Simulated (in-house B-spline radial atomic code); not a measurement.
Ionisation energies with and without relativity, with size and susceptibility from the Dirac run. Dirac energy differences include first-order Breit, QED and recoil terms. NIST's values go from ground level to ground level; the uncertainty of those that are theory runs from under 0.1 % in few-electron ions to several per cent in heavy many-electron ones. Computed with a radial B-spline atomic code at the basis-set limit: non-relativistic Hartree-Fock and Dirac-Hartree-Fock, averages of the configuration (point nuclei without relativity, finite nuclei with it).

```tsv
ion	configuration	configuration after	ionisation non-relativistic (eV)	ionisation Dirac Breit and QED (eV)	tabulated value (eV)	tabulated kind	radius at density 0.001 (bohr)	diamagnetic susceptibility (10⁻⁶ cm³/mol)
Sc4+	[Ne] 3s2 3p5	[Ne] 3s2 3p4	91.71	91.75	91.95	semi-empirical	2.584	-8.2126
Lu4+	[Xe] 4f13	[Xe] 4f12	72.27	65.17	66.8	semi-empirical	2.899	-22.942
Lr4+	[Rn] 5f13	[Rn] 5f12	73.50	61.20	56	tabulated theory	3.073	-34.023
```

Run times: 12 timed runs behind this took 0.03 to 2 s of wall time each (median 0.48 s), on one thread (processor not recorded).
